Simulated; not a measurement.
## Nudged elastic band run: C₂H₅AlFNS

input.yaml

```yaml
crystal:
  periodic: [false, false, false]
  atoms:
    - { symbol: C, position_ang: [-1.696779, 0.441706, -0.934139] }
    - { symbol: S, position_ang: [-1.116165, 0.547619, 0.778866] }
    - { symbol: C, position_ang: [0.333382, -0.507507, 0.695838] }
    - { symbol: F, position_ang: [-0.063498, -1.794767, 0.371687] }
    - { symbol: "N", position_ang: [1.467201, -0.082767, -0.08483] }
    - { symbol: Al, position_ang: [2.009184, -0.091683, 1.577047] }
    - { symbol: H, position_ang: [-1.84515, -0.610216, -1.214831] }
    - { symbol: H, position_ang: [-0.996507, 0.924232, -1.633215] }
    - { symbol: H, position_ang: [-2.660561, 0.966559, -0.986471] }
    - { symbol: H, position_ang: [1.403982, 0.034777, -1.091647] }
    - { symbol: H, position_ang: [3.230412, 0.114948, 2.542296] }
basis:
  gaussian: { orbitals: def2-SVP }
hamiltonian:
  xc: pbe0
  dispersion: d4
neb:
  order_check: false
  images: 7
  f_tol: 0.05
  max_iterations: 45
  optimiser: fire
  climbing: immediate
  final_atoms:
    - { symbol: C, position_ang: [-1.19713417, 0.619186, -1.46736676] }
    - { symbol: S, position_ang: [-1.13969892, 0.69866303, 0.17963194] }
    - { symbol: C, position_ang: [0.18415937, -0.49798378, 0.77078327] }
    - { symbol: F, position_ang: [-0.3971403, -1.75123667, 0.77269806] }
    - { symbol: "N", position_ang: [1.32706926, -0.3614865, -0.06180813] }
    - { symbol: Al, position_ang: [1.8806694, -0.04470439, 1.57305323] }
    - { symbol: H, position_ang: [-1.4790476, -0.29729587, -1.98649709] }
    - { symbol: H, position_ang: [-1.25136541, 1.58633738, -1.96409382] }
    - { symbol: H, position_ang: [-2.13701214, -0.04622825, 0.79191541] }
    - { symbol: H, position_ang: [1.17680213, -0.30371919, -1.07313182] }
    - { symbol: H, position_ang: [3.09819939, 0.34136924, 2.48541671] }
  initial_path:
    images:
      - { positions_ang: [[-1.696779, 0.441706, -0.934139], [-1.116165, 0.547619, 0.778866], [0.333382, -0.507507, 0.695838], [-0.063498, -1.794767, 0.371687], [1.467201, -0.082767, -0.08483], [2.009184, -0.091683, 1.577047], [-1.84515, -0.610216, -1.214831], [-0.996507, 0.924232, -1.633215], [-2.660561, 0.966559, -0.986471], [1.403982, 0.034777, -1.091647], [3.230412, 0.114948, 2.542296]] }
      - { positions_ang: [[-1.70588171, 0.39156256, -0.96643107], [-1.13314599, 0.58192888, 0.73150996], [0.32468452, -0.46038195, 0.63168375], [0.01202483, -1.76008293, 0.32526803], [1.44126421, 0.01526133, -0.16205019], [1.96119367, -0.00914188, 1.5598676], [-1.86893535, -0.65850051, -1.20155245], [-0.99752119, 0.84787442, -1.68676132], [-2.64064911, 1.04452347, -0.7606018], [1.539042, -0.07823247, -1.02130575], [3.13342512, 0.02809007, 2.57097426]] }
      - { positions_ang: [[-1.71498443, 0.34141912, -0.99872314], [-1.15012698, 0.61623877, 0.68415391], [0.31598705, -0.4132569, 0.56752951], [0.08754766, -1.72539886, 0.27884905], [1.41532742, 0.11328965, -0.23927039], [1.91320335, 0.07339924, 1.5426882], [-1.89272071, -0.70678503, -1.1882739], [-0.99853539, 0.77151685, -1.74030764], [-2.62073721, 1.12248794, -0.53473261], [1.67410201, -0.19124193, -0.95096451], [3.03643824, -0.05876785, 2.59965251]] }
      - { positions_ang: [[-1.72408714, 0.29127568, -1.0310152], [-1.16710797, 0.65054865, 0.63679787], [0.30728957, -0.36613185, 0.50337526], [0.16307049, -1.69071479, 0.23243008], [1.38939062, 0.21131798, -0.31649058], [1.86521302, 0.15594036, 1.52550879], [-1.91650606, -0.75506954, -1.17499534], [-0.99954958, 0.69515927, -1.79385397], [-2.60082532, 1.20045242, -0.30886341], [1.80916201, -0.3042514, -0.88062326], [2.93945136, -0.14562578, 2.62833077]] }
      - { positions_ang: [[-1.73318986, 0.24113223, -1.06330727], [-1.18408896, 0.68485854, 0.58944183], [0.29859209, -0.3190068, 0.43922102], [0.23859332, -1.65603072, 0.1860111], [1.36345383, 0.3093463, -0.39371078], [1.8172227, 0.23848148, 1.50832939], [-1.94029142, -0.80335405, -1.16171679], [-1.00056378, 0.61880169, -1.84740029], [-2.58091342, 1.27841689, -0.08299422], [1.94422202, -0.41726086, -0.81028201], [2.84246448, -0.23248371, 2.65700902]] }
      - { positions_ang: [[-1.59917594, 0.33564568, -1.16432214], [-1.17299145, 0.68830966, 0.48698936], [0.26998391, -0.36375104, 0.52211158], [0.07965991, -1.67983221, 0.33268284], [1.35435769, 0.1416381, -0.31073512], [1.83308437, 0.16768501, 1.52451035], [-1.82498046, -0.67683951, -1.36791187], [-1.06326419, 0.86068561, -1.87657367], [-2.4699381, 0.9472556, 0.13573319], [1.75236705, -0.38887544, -0.87599446], [2.90639821, -0.08902047, 2.61411094]] }
      - { positions_ang: [[-1.46516202, 0.43015912, -1.26533701], [-1.16189394, 0.69176078, 0.38453688], [0.24137573, -0.40849529, 0.60500215], [-0.07927349, -1.7036337, 0.47935458], [1.34526155, -0.0260701, -0.22775945], [1.84894605, 0.09688854, 1.54069131], [-1.70966951, -0.55032496, -1.57410694], [-1.1259646, 1.10256953, -1.90574706], [-2.35896278, 0.61609432, 0.35446059], [1.56051207, -0.36049002, -0.94170691], [2.97033193, 0.05444277, 2.57121286]] }
      - { positions_ang: [[-1.33114809, 0.52467256, -1.36635188], [-1.15079643, 0.69521191, 0.28208441], [0.21276755, -0.45323953, 0.68789271], [-0.2382069, -1.72743518, 0.62602632], [1.33616541, -0.1937783, -0.14478379], [1.86480772, 0.02609207, 1.55687227], [-1.59435855, -0.42381041, -1.78030202], [-1.18866501, 1.34445346, -1.93492044], [-2.24798746, 0.28493303, 0.573188], [1.3686571, -0.33210461, -1.00741936], [3.03426566, 0.19790601, 2.52831479]] }
      - { positions_ang: [[-1.19713417, 0.619186, -1.46736676], [-1.13969892, 0.69866303, 0.17963194], [0.18415937, -0.49798378, 0.77078327], [-0.3971403, -1.75123667, 0.77269806], [1.32706926, -0.3614865, -0.06180813], [1.8806694, -0.04470439, 1.57305323], [-1.4790476, -0.29729587, -1.98649709], [-1.25136541, 1.58633738, -1.96409382], [-2.13701214, -0.04622825, 0.79191541], [1.17680213, -0.30371919, -1.07313182], [3.09819939, 0.34136924, 2.48541671]] }
```

Launched with:

```bash
$ dft run input.yaml --threads 2 --pin off --max-ram 3072MiB --backend cpu --events-out ev --progress --plain --runs-dir out
```

Output, in part (warnings, iteration lines):

```
NEB end point (image 0): max|allowed force component| = 1.509e-2 eV/Å (the criterion of neb.relax_end_points is 1.000e-2)
NEB end point (image 8): max|allowed force component| = 1.600e-2 eV/Å (the criterion of neb.relax_end_points is 1.000e-2)
NEB iter   1: max|band force component| = 1.723e1 eV/Å  barrier→ = 7.0129 eV  barrier← = 4.4309 eV  CI = image 6  Δτ_max = 0.2000 Å  (268 SCF iters)
NEB iter   2: max|band force component| = 9.322e0 eV/Å  barrier→ = 5.6560 eV  barrier← = 3.0740 eV  CI = image 6  Δτ_max = 0.0372 Å  (242 SCF iters)
NEB iter   3: max|band force component| = 6.490e0 eV/Å  barrier→ = 5.1114 eV  barrier← = 2.5294 eV  CI = image 6  Δτ_max = 0.0629 Å  (225 SCF iters)
NEB iter   4: max|band force component| = 3.721e0 eV/Å  barrier→ = 4.6344 eV  barrier← = 2.0524 eV  CI = image 5  Δτ_max = 0.0667 Å  (229 SCF iters)
NEB iter   5: max|band force component| = 5.208e0 eV/Å  barrier→ = 4.6677 eV  barrier← = 2.0856 eV  CI = image 6  Δτ_max = 0.0050 Å  (229 SCF iters)
NEB iter   6: max|band force component| = 4.615e0 eV/Å  barrier→ = 4.6238 eV  barrier← = 2.0418 eV  CI = image 6  Δτ_max = 0.0093 Å  (183 SCF iters)
NEB iter   7: max|band force component| = 3.547e0 eV/Å  barrier→ = 4.5547 eV  barrier← = 1.9727 eV  CI = image 6  Δτ_max = 0.0132 Å  (211 SCF iters)
NEB iter   8: max|band force component| = 3.477e0 eV/Å  barrier→ = 4.4872 eV  barrier← = 1.9052 eV  CI = image 6  Δτ_max = 0.0179 Å  (229 SCF iters)
NEB iter   9: max|band force component| = 3.393e0 eV/Å  barrier→ = 4.4429 eV  barrier← = 1.8609 eV  CI = image 6  Δτ_max = 0.0227 Å  (228 SCF iters)
NEB iter  10: max|band force component| = 3.290e0 eV/Å  barrier→ = 4.4286 eV  barrier← = 1.8465 eV  CI = image 6  Δτ_max = 0.0042 Å  (227 SCF iters)
NEB iter  11: max|band force component| = 3.288e0 eV/Å  barrier→ = 4.4250 eV  barrier← = 1.8430 eV  CI = image 6  Δτ_max = 0.0084 Å  (164 SCF iters)
NEB iter  12: max|band force component| = 3.280e0 eV/Å  barrier→ = 4.4183 eV  barrier← = 1.8363 eV  CI = image 6  Δτ_max = 0.0125 Å  (183 SCF iters)
NEB iter  13: max|band force component| = 3.260e0 eV/Å  barrier→ = 4.4093 eV  barrier← = 1.8273 eV  CI = image 6  Δτ_max = 0.0166 Å  (182 SCF iters)
NEB iter  14: max|band force component| = 3.215e0 eV/Å  barrier→ = 4.3989 eV  barrier← = 1.8169 eV  CI = image 6  Δτ_max = 0.0206 Å  (195 SCF iters)
NEB iter  15: max|band force component| = 3.128e0 eV/Å  barrier→ = 4.3878 eV  barrier← = 1.8058 eV  CI = image 6  Δτ_max = 0.0244 Å  (198 SCF iters)
NEB iter  16: max|band force component| = 2.980e0 eV/Å  barrier→ = 4.3760 eV  barrier← = 1.7940 eV  CI = image 6  Δτ_max = 0.0311 Å  (198 SCF iters)
NEB iter  17: max|band force component| = 2.718e0 eV/Å  barrier→ = 4.3618 eV  barrier← = 1.7798 eV  CI = image 6  Δτ_max = 0.0385 Å  (204 SCF iters)
NEB iter  18: max|band force component| = 2.283e0 eV/Å  barrier→ = 4.3441 eV  barrier← = 1.7621 eV  CI = image 6  Δτ_max = 0.0463 Å  (209 SCF iters)
NEB iter  19: max|band force component| = 2.138e0 eV/Å  barrier→ = 4.3220 eV  barrier← = 1.7400 eV  CI = image 6  Δτ_max = 0.0535 Å  (208 SCF iters)
NEB iter  20: max|band force component| = 2.060e0 eV/Å  barrier→ = 4.2959 eV  barrier← = 1.7139 eV  CI = image 6  Δτ_max = 0.0587 Å  (221 SCF iters)
NEB iter  21: max|band force component| = 2.185e0 eV/Å  barrier→ = 4.2669 eV  barrier← = 1.6849 eV  CI = image 6  Δτ_max = 0.0625 Å  (223 SCF iters)
NEB iter  22: max|band force component| = 2.181e0 eV/Å  barrier→ = 4.2341 eV  barrier← = 1.6521 eV  CI = image 6  Δτ_max = 0.0675 Å  (220 SCF iters)
NEB iter  23: max|band force component| = 1.349e0 eV/Å  barrier→ = 4.1956 eV  barrier← = 1.6136 eV  CI = image 6  Δτ_max = 0.0743 Å  (225 SCF iters)
NEB iter  24: max|band force component| = 1.268e0 eV/Å  barrier→ = 4.1528 eV  barrier← = 1.5708 eV  CI = image 6  Δτ_max = 0.0791 Å  (222 SCF iters)
NEB iter  25: max|band force component| = 2.152e0 eV/Å  barrier→ = 4.1085 eV  barrier← = 1.5265 eV  CI = image 6  Δτ_max = 0.0114 Å  (223 SCF iters)
NEB iter  26: max|band force component| = 1.655e0 eV/Å  barrier→ = 4.1013 eV  barrier← = 1.5192 eV  CI = image 6  Δτ_max = 0.0199 Å  (188 SCF iters)
NEB iter  27: max|band force component| = 8.752e-1 eV/Å  barrier→ = 4.0888 eV  barrier← = 1.5068 eV  CI = image 6  Δτ_max = 0.0223 Å  (201 SCF iters)
NEB iter  28: max|band force component| = 1.138e0 eV/Å  barrier→ = 4.0725 eV  barrier← = 1.4905 eV  CI = image 6  Δτ_max = 0.0207 Å  (211 SCF iters)
NEB iter  29: max|band force component| = 1.363e0 eV/Å  barrier→ = 4.0525 eV  barrier← = 1.4705 eV  CI = image 6  Δτ_max = 0.0240 Å  (211 SCF iters)
NEB iter  30: max|band force component| = 8.555e-1 eV/Å  barrier→ = 4.0303 eV  barrier← = 1.4483 eV  CI = image 6  Δτ_max = 0.0267 Å  (217 SCF iters)
NEB iter  31: max|band force component| = 6.183e-1 eV/Å  barrier→ = 4.0072 eV  barrier← = 1.4252 eV  CI = image 6  Δτ_max = 0.0330 Å  (215 SCF iters)
NEB iter  32: max|band force component| = 7.169e-1 eV/Å  barrier→ = 3.9813 eV  barrier← = 1.3993 eV  CI = image 6  Δτ_max = 0.0391 Å  (215 SCF iters)
NEB iter  33: max|band force component| = 8.811e-1 eV/Å  barrier→ = 3.9557 eV  barrier← = 1.3737 eV  CI = image 6  Δτ_max = 0.0438 Å  (218 SCF iters)
NEB iter  34: max|band force component| = 7.231e-1 eV/Å  barrier→ = 3.9330 eV  barrier← = 1.3510 eV  CI = image 6  Δτ_max = 0.0457 Å  (217 SCF iters)
NEB iter  35: max|band force component| = 1.215e0 eV/Å  barrier→ = 3.9146 eV  barrier← = 1.3326 eV  CI = image 6  Δτ_max = 0.0454 Å  (218 SCF iters)
NEB iter  36: max|band force component| = 7.053e-1 eV/Å  barrier→ = 3.9023 eV  barrier← = 1.3203 eV  CI = image 6  Δτ_max = 0.0531 Å  (218 SCF iters)
NEB iter  37: max|band force component| = 8.159e-1 eV/Å  barrier→ = 3.8933 eV  barrier← = 1.3113 eV  CI = image 6  Δτ_max = 0.0146 Å  (219 SCF iters)
NEB iter  38: max|band force component| = 4.904e-1 eV/Å  barrier→ = 3.8906 eV  barrier← = 1.3086 eV  CI = image 6  Δτ_max = 0.0092 Å  (196 SCF iters)
NEB iter  39: max|band force component| = 4.092e-1 eV/Å  barrier→ = 3.8887 eV  barrier← = 1.3067 eV  CI = image 6  Δτ_max = 0.0165 Å  (188 SCF iters)
NEB iter  40: max|band force component| = 3.516e-1 eV/Å  barrier→ = 3.8858 eV  barrier← = 1.3038 eV  CI = image 6  Δτ_max = 0.0209 Å  (197 SCF iters)
NEB iter  41: max|band force component| = 2.899e-1 eV/Å  barrier→ = 3.8831 eV  barrier← = 1.3011 eV  CI = image 6  Δτ_max = 0.0231 Å  (209 SCF iters)
NEB iter  42: max|band force component| = 3.547e-1 eV/Å  barrier→ = 3.8808 eV  barrier← = 1.2988 eV  CI = image 6  Δτ_max = 0.0063 Å  (207 SCF iters)
NEB iter  43: max|band force component| = 3.000e-1 eV/Å  barrier→ = 3.8805 eV  barrier← = 1.2985 eV  CI = image 6  Δτ_max = 0.0127 Å  (169 SCF iters)
NEB iter  44: max|band force component| = 2.652e-1 eV/Å  barrier→ = 3.8799 eV  barrier← = 1.2979 eV  CI = image 6  Δτ_max = 0.0185 Å  (181 SCF iters)
NEB iter  45: max|band force component| = 2.535e-1 eV/Å  barrier→ = 3.8791 eV  barrier← = 1.2971 eV  CI = image 6  Δτ_max = 0.0221 Å  (187 SCF iters)
Error: NEB band did not converge after 45 iterations: max|band force component| = 2.53e-1 eV/Å (threshold 5.0e-2); raise `neb.max_iterations` in a new run, which can start from the last band evaluated (`neb.initial_path`, with `crystal.atoms` and `neb.final_atoms` set to its first and last images), …
```

The run ended unconverged. The band didn't meet its force threshold, so its energies are provisional: the largest band force was still 0.25 eV/Å, and over the last iterations the top stayed at 3.88 eV. The orbitals stay closed-shell, which can raise the energy where a bond breaks towards radicals; this wasn't checked here.

Final band (atoms are numbered from 1 in the order of the input):

| image | path coordinate (Å) | energy (kJ/mol) | C1–H9 (Å) | S2–H9 (Å) |
| --- | --- | --- | --- | --- |
| 0 | 0.00 | 0.0 | 1.10 | 2.38 |
| 1 | 0.29 | 0.8 | 1.10 | 2.38 |
| 2 | 0.57 | 3.7 | 1.10 | 2.38 |
| 3 | 0.91 | 4.7 | 1.10 | 2.34 |
| 4 | 1.36 | 31.0 | 1.09 | 2.13 |
| 5 | 1.88 | 195.8 | 1.21 | 1.75 |
| 6 | 2.44 | 374.3 | 1.68 | 1.41 |
| 7 | 3.36 | 257.1 | 2.41 | 1.37 |
| 8 | 4.27 | 249.1 | 2.54 | 1.39 |

The run took 32 min on 2 threads of Arm Neoverse N1, on a shared host, peak memory 0.32 GiB.
